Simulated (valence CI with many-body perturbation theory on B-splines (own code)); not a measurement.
Level structure of Th⁴⁰⁺

Computed by configuration interaction combined with many-body perturbation theory (CI+MBPT): four valence electrons over a frozen Dirac-Fock core [Kr] 4d10, radial functions for each j: 7 s, 7 p, 7 d, 7 f, 4 g, 2 h, with the one-electron correlation potential Σ1 (screened to all orders), the two-electron term Σ2, the three-electron term Σ3, Breit, model QED; selected single and double excitations, second order for the rest, scaled by the run's own slope (own B-spline code, finite nucleus).

The last digits are not significant, and no measured levels were compared; by estimate large intervals hold to a few tenths of a per cent, small ones and those within an open d or f shell to about a per cent. Excitations out of the core, of the other parity, are not computed and may begin above about 236 eV (a cautious bound); beyond it only levels of the ground parity were kept, without lifetimes.

Levels 46 to 90 of 122, with energies above the lowest level, (4f5/2^4) J=4. "Leading %" is the weight of the configuration and term that name the level; weights of strongly mixed levels are sums over their largest components and can fall short. In the jj column 3d3/2^4 stands for four electrons in 3d with j = 3/2.

| No. | Configuration | Term | J | E (eV) | Leading % | Second component | g | Leading jj |
| --- | --- | --- | --- | --- | --- | --- | --- | --- |
| 46 | 4f4 | 3H | 5 | 35.370 | 57 | 21 % 4f4 3G | 1.070 | 4f5/2^2 4f7/2^2 (90 %) |
| 47 | 4f4 | 3I | 5 | 35.630 | 45 | 20 % 4f4 5F | 1.019 | 4f5/2^2 4f7/2^2 (49 %) |
| 48 | 4f4 | 3F | 3 | 35.702 | 37 | 36 % 4f4 3G | 1.002 | 4f5/2^2 4f7/2^2 (79 %) |
| 49 | 4f4 | 3G | 4 | 35.743 | 54 | 16 % 4f4 3H | 1.049 | 4f5/2^2 4f7/2^2 (77 %) |
| 50 | 4f4 | 5I | 8 | 36.268 | 39 | 26 % 4f4 3M | 1.077 | 4f5/2 4f7/2^3 (76 %) |
| 51 | 4f4 | 3F | 2 | 36.784 | 39 | 26 % 4f4 5D | 1.031 | 4f5/2^2 4f7/2^2 (77 %) |
| 52 | 4f4 | 5D | 3 | 37.096 | 31 | 27 % 4f4 3G | 1.116 | 4f5/2^2 4f7/2^2 (70 %) |
| 53 | 4f4 | 5D | 0 | 37.941 | 52 | 26 % 4f4 3P |  | 4f5/2^2 4f7/2^2 (88 %) |
| 54 | 4f4 | 1L | 8 | 37.956 | 53 | 44 % 4f4 3K | 1.054 | 4f5/2^2 4f7/2^2 (92 %) |
| 55 | 4f4 | 3K | 7 | 38.702 | 62 | 34 % 4f4 3I | 1.054 | 4f5/2^2 4f7/2^2 (96 %) |
| 56 | 4f4 | 3F | 3 | 39.920 | 49 | 28 % 4f4 3D | 1.124 | 4f5/2 4f7/2^3 (48 %) |
| 57 | 4f4 | 3G | 4 | 40.078 | 50 | 17 % 4f4 3H | 1.031 | 4f5/2 4f7/2^3 (62 %) |
| 58 | 4f4 | 3H | 6 | 40.191 | 42 | 23 % 4f4 3I | 1.079 | 4f5/2^2 4f7/2^2 (55 %) |
| 59 | 4f4 | 3H | 5 | 40.250 | 47 | 36 % 4f4 3G | 1.074 | 4f5/2^2 4f7/2^2 (63 %) |
| 60 | 4f4 | 3D | 1 | 40.275 | 53 | 35 % 4f4 3P | 0.781 | 4f5/2 4f7/2^3 (93 %) |
| 61 | 4f4 | 3L | 9 | 40.379 | 70 | 30 % 4f4 3M | 1.076 | 4f5/2 4f7/2^3 (100 %) |
| 62 | 4f4 | 3P | 2 | 40.425 | 39 | 30 % 4f4 3F | 1.240 | 4f5/2 4f7/2^3 (86 %) |
| 63 | 4f4 | 3G | 4 | 41.026 | 28 | 22 % 4f4 3F | 1.039 | 4f5/2^2 4f7/2^2 (58 %) |
| 64 | 4f4 | 3I | 5 | 41.346 | 31 | 18 % 4f4 3G | 1.069 | 4f5/2 4f7/2^3 (80 %) |
| 65 | 4f4 | 3F | 3 | 41.710 | 44 | 32 % 4f4 3D | 1.148 | 4f5/2 4f7/2^3 (61 %) |
| 66 | 4f4 | 3H | 6 | 41.830 | 39 | 34 % 4f4 3I | 1.069 | 4f5/2 4f7/2^3 (53 %) |
| 67 | 4f4 | 3P | 2 | 42.482 | 30 | 27 % 4f4 3F | 1.106 | 4f5/2^2 4f7/2^2 (65 %) |
| 68 | 4f4 | 3P | 1 | 43.060 | 54 | 28 % 4f4 3D | 1.208 | 4f5/2^2 4f7/2^2 (75 %) |
| 69 | 4f4 | 3I | 7 | 43.660 | 46 | 45 % 4f4 1K | 1.054 | 4f5/2 4f7/2^3 (95 %) |
| 70 | 4f4 | 3F | 4 | 44.184 | 27 | 21 % 4f4 3H | 1.118 | 4f5/2 4f7/2^3 (59 %) |
| 71 | 4f4 | 1N | 10 | 44.638 | 58 | 42 % 4f4 3M | 1.036 | 4f5/2 4f7/2^3 (91 %) |
| 72 | 4f4 | 1G | 4 | 45.630 | 43 | 31 % 4f4 3F | 1.069 | 4f5/2 4f7/2^3 (70 %) |
| 73 | 4f4 | 3H | 6 | 45.779 | 40 | 24 % 4f4 5G | 1.116 | 4f5/2 4f7/2^3 (60 %) |
| 74 | 4f4 | 1D | 2 | 46.178 | 41 | 24 % 4f4 3D | 1.041 | 4f5/2 4f7/2^3 (62 %) |
| 75 | 4f4 | 3H | 4 | 46.654 | 27 | 21 % 4f4 3F | 1.085 | 4f5/2 4f7/2^3 (67 %) |
| 76 | 4f4 | 3H | 5 | 46.829 | 37 | 27 % 4f4 3G | 1.075 | 4f5/2 4f7/2^3 (75 %) |
| 77 | 4f4 | 1I | 6 | 46.850 | 38 | 31 % 4f4 3H | 1.042 | 4f5/2 4f7/2^3 (85 %) |
| 78 | 4f4 | 3G | 3 | 46.854 | 57 | 30 % 4f4 3F | 0.901 | 4f5/2 4f7/2^3 (81 %) |
| 79 | 4f4 | 3G | 5 | 47.604 | 52 | 31 % 4f4 3H | 1.101 | 4f5/2 4f7/2^3 (66 %) |
| 80 | 4f4 | 1D | 2 | 48.465 | 37 | 33 % 4f4 3F | 1.006 | 4f5/2^2 4f7/2^2 (54 %) |
| 81 | 4f4 | 3G | 3 | 49.051 | 33 | 30 % 4f4 3F | 1.071 | 4f5/2 4f7/2^3 (80 %) |
| 82 | 4f4 | 3K | 8 | 49.115 | 44 | 39 % 4f4 1L | 1.064 | 4f7/2^4 (50 %) |
| 83 | 4f4 | 3K | 8 | 49.976 | 50 | 31 % 4f4 1L | 1.072 | 4f5/2 4f7/2^3 (56 %) |
| 84 | 4f4 | 3I | 7 | 51.023 | 64 | 26 % 4f4 3K | 1.091 | 4f5/2 4f7/2^3 (96 %) |
| 85 | 4f4 | 3F | 4 | 51.026 | 44 | 33 % 4f4 1G | 1.080 | 4f5/2^2 4f7/2^2 (52 %) |
| 86 | 4f4 | 3H | 6 | 51.083 | 48 | 38 % 4f4 1I | 1.073 | 4f5/2^2 4f7/2^2 (76 %) |
| 87 | 4f4 | 3G | 5 | 53.445 | 47 | 22 % 4f4 3H | 1.102 | 4f7/2^4 (48 %) |
| 88 | 4f4 | 3P | 2 | 53.990 | 32 | 23 % 4f4 3D | 1.142 | 4f7/2^4 (66 %) |
| 89 | 4f4 | 3H | 4 | 54.073 | 52 | 32 % 4f4 3F | 0.987 | 4f5/2^2 4f7/2^2 (38 %) |
| 90 | 4f4 | 3D | 1 | 54.589 | 66 | 24 % 4f4 3P | 0.834 | 4f5/2 4f7/2^3 (84 %) |

Where two levels of one J and parity lie close, their mixing, g and order are uncertain.

Run time: the run behind this took 3 min of wall time on one thread of Intel Xeon at 2.3 GHz. The host was shared with other jobs, which can slow a run.
